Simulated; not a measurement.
Values are calculated unless marked as measured or tabulated.
Species: Pu. Configuration: [Rn] 5f6 7s2. Code: a radial shooting solver on a logarithmic mesh with Libxc functionals. Model: Dirac Kohn-Sham, Slater X-alpha with alpha = 0.983, spin-unpolarised, spherical densities, point nucleus; open shells fill j = l - 1/2 first.

Normalised radial functions P(r) = r R(r) (large component), r in bohr:

r,5d5/2,7s1/2
0.0005334,0.0000,0.0156
0.000626,0.0000,0.0173
0.0007346,0.0000,0.0192
0.000862,0.0000,0.0213
0.001012,0.0000,0.0234
0.001187,0.0000,0.0258
0.001393,0.0000,0.0282
0.001635,0.0001,0.0308
0.001918,0.0001,0.0333
0.002251,0.0002,0.0359
0.002642,0.0003,0.0383
0.0031,0.0004,0.0404
0.003638,0.0007,0.0422
0.00427,0.0010,0.0433
0.005011,0.0016,0.0435
0.00588,0.0025,0.0426
0.006845,0.0038,0.0404
0.008033,0.0059,0.0363
0.009427,0.0090,0.0300
0.01106,0.0136,0.0215
0.01298,0.0205,0.0104
0.01523,0.0306,-0.0028
0.01788,0.0450,-0.0178
0.02098,0.0653,-0.0334
0.02462,0.0932,-0.0481
0.02889,0.1306,-0.0594
0.0339,0.1787,-0.0648
0.03979,0.2380,-0.0615
0.04669,0.3068,-0.0473
0.05479,0.3798,-0.0220
0.0643,0.4475,0.0120
0.07546,0.4948,0.0488
0.08855,0.5020,0.0788
0.1039,0.4482,0.0911
0.1219,0.3176,0.0767
0.1431,0.1082,0.0337
0.1679,-0.1582,-0.0290
0.1971,-0.4326,-0.0906
0.2313,-0.6432,-0.1245
0.2714,-0.7147,-0.1094
0.3185,-0.5946,-0.0418
0.3737,-0.2801,0.0570
0.4386,0.1709,0.1456
0.5147,0.6521,0.1795
0.604,1.0428,0.1333
0.7088,1.2510,0.0161
0.8318,1.2473,-0.1293
0.9761,1.0708,-0.2441
1.136,0.8171,-0.2800
1.333,0.5409,-0.2210
1.565,0.3133,-0.0747
1.836,0.1575,0.1213
2.155,0.0678,0.3191
2.529,0.0246,0.4761
2.968,0.0073,0.5662
3.483,0.0018,0.5821
4.087,0.0003,0.5314
4.796,0.0000,0.4336
5.628,0.0000,0.3150
6.605,0.0000,0.2021
7.751,0.0000,0.1133
9.096,0.0000,0.0548
10.67,0.0000,0.0226
12.53,0.0000,0.0078

5d5/2: eigenvalue -108.04 eV, 2 radial nodes at r = 0.153, 0.414 bohr, <r> = 0.844 bohr, 90 % of the charge inside 1.23 bohr. 7s1/2: eigenvalue -4.653 eV, 6 radial nodes at r = 0.0148, 0.0610, 0.156, 0.342, 0.722, 1.67 bohr, <r> = 3.88 bohr, 90 % of the charge inside 5.68 bohr.

Timing: the calculation behind this needed 0.16 s of wall time on one thread (processor not recorded).
